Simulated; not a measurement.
Series GeH2MeX: vertical triplet (eV) at several levels, gas phase, relaxed structures. Core potentials for I in the def2 sets, no spin–orbit coupling. A dash marks a value that wasn't run or was left out as unsound. The structures are stationary points that may keep the symmetry of their start. Remarks come from the PBE and PBE0 runs and from stability tests at other levels; not every state was tested. HOMO above LUMO (over both spins in singlets and doublets, within one spin in higher multiplets; at PBE or PBE0), or a gap under 0.15 eV within one spin, warns that the state may not be the lowest or that an electron is smeared out.

```
                species    state            geometry  PBE-D4/def2-TZVP  r2SCAN-D4/def2-TZVP  PBE0-D4/def2-TZVP                                                                            remarks
     GeH2MeBr (CH5BrGe)  singlet    PBE0-D4/def2-SVP                 –                 5.92               6.01  gap within one spin near zero at PBE or PBE0 (triplet), HOMO above LUMO (triplet)
       GeH2MeI (CH5GeI)  singlet    PBE0-D4/def2-SVP              4.79                 4.90               4.97                             gap within one spin near zero at PBE or PBE0 (triplet)
 GeH2Me(vinyl) (C3H8Ge)  singlet  r2SCAN-D4/def2-SVP              4.29                 3.99               4.12                                                                                  –
  GeH2Me(OMe) (C2H8GeO)  singlet     PBE-D4/def2-SVP              5.92                 6.13               6.27                                                                                  –
 GeH2Me(NHMe) (C2H9GeN)  singlet    PBE0-D4/def2-SVP              5.21                 5.28               5.43                                                                                  –
GeH2Me(OiPr) (C4H12GeO)  singlet    PBE0-D4/def2-SVP              6.04                 6.29               6.47                                                                                  –
```

(1) Estimate the rows for GeH2MePh (C7H10Ge) (singlet, PBE0-D4/def2-SVP geometry); GeH2Me(NMeEt) (C4H13GeN) (singlet, B3LYP-D4/def2-SVP geometry).

(1) 
```json
{"species": "GeH2MePh (C7H10Ge)", "state": "singlet", "geometry": "PBE0-D4/def2-SVP", "PBE-D4/def2-TZVP": "4.24", "r2SCAN-D4/def2-TZVP": "4.06", "PBE0-D4/def2-TZVP": "4.18"}
{"species": "GeH2Me(NMeEt) (C4H13GeN)", "state": "singlet", "geometry": "B3LYP-D4/def2-SVP", "PBE-D4/def2-TZVP": "5.13", "r2SCAN-D4/def2-TZVP": "5.26", "PBE0-D4/def2-TZVP": "5.40"}
```

Over the 7 species that have every level, the mean is 5.09 at PBE-D4/def2-TZVP, 5.13 at r2SCAN-D4/def2-TZVP, 5.26 at PBE0-D4/def2-TZVP.

Timing: 76 timed runs behind this (inputs of 8 to 19 atoms) needed 1 to 45 s of wall time each (median 8 s), on 2 to 4 threads of various AMD EPYC, Arm Neoverse and Intel Xeon processors, plus one NVIDIA H100 GPU for 9 of the runs. For example: PBE-D4/def2-SVP relaxation (12 atoms), 6 s on 4 threads; PBE0-D4/def2-TZVP single point (24 runs, 8 to 19 atoms), 1.8 to 31 s each on 2 to 4 threads, plus one NVIDIA H100 GPU for 3 of the runs; PBE0-D4/def2-SVP relaxation (5 runs, 8 to 18 atoms), 6.5 to 42 s each on 2 to 4 threads, plus one NVIDIA H100 GPU for one of the runs; r2SCAN-D4/def2-SVP relaxation (12 atoms), 29 s on 4 threads. This isn't a like-for-like benchmark. The hosts and some GPUs were shared with other jobs. The program was a development build.
